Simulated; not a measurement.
Reaction (ligand exchange at the Si–O bond): `[NH2][Zn][O][SiH3]` + `C=C(N)Br` → `C=C(Br)N[SiH3]` + `[NH2][Zn][OH]`

Computed with an electronic-structure code on PBE0-D4/def2-TZVP structures; ΔE is electronic, products minus reactants. CBS: MP2 limit from def2 TZ/QZ plus the TZ coupled-cluster correction, frozen cores. Functionals use def2-TZVPP. For Br outer-core shells are correlated without core-valence functions, which leaves a few kJ/mol of doubt a bond. Scalar relativity is left out up to krypton. One conformer a species, not always the lowest.

```json
{"level": "ωB97M-V", "ΔE (kJ/mol)": "59.0"}
{"level": "CCSD/CBS(def2)", "ΔE (kJ/mol)": "61.2"}
```

Task: What does CCSD(T)/CBS give? (Best estimate.)

Result: the program gave: +57.9 kJ/mol. The listed levels differ from it by 1.1, 3.3 kJ/mol.

Largest T1 diagnostic among the species: 0.017.

From PBE to PBE0 (25 % exact exchange), in def2-TZVPP and without D4, ΔE moves by +6.2 kJ/mol. The D4 term adds −6.0 kJ/mol with B3LYP and −3.4 kJ/mol with PBE0; it sums over pairs of atoms, weighted by their polarisabilities, and B3LYP, whose exchange is more repulsive, gets the larger term. In def2-TZVPP, CCSD(T) changes the Hartree–Fock value by −22.7 kJ/mol (the triples alone add −3.3 kJ/mol) and MP2 changes it by −25.5 kJ/mol.

B3LYP here is the variant with VWN-RPA as its local correlation; programs differ in this.

CCSD(T)/CBS has its own doubt, a few kJ/mol and more with outer-core shells, so smaller differences from it don't rank the levels.

Wall times of runs on species here (6 to 11 atoms): PBE0-D4/def2-TZVPP single point (4 runs), 2.3 to 4.9 s each; wB97M-V/def2-TZVPP single point (4 runs), 8.5 to 18 s each; PBE0-D4/def2-TZVP relaxation (4 runs), 23 s to 2.1 min each; CCSD(T)/def2-TZVPP single point (2 runs), 2.6 to 5.9 min each. They ran on 2 to 4 threads of Arm Neoverse V1 (where recorded). Some hosts were shared, so the times are rough. The program was a development build.
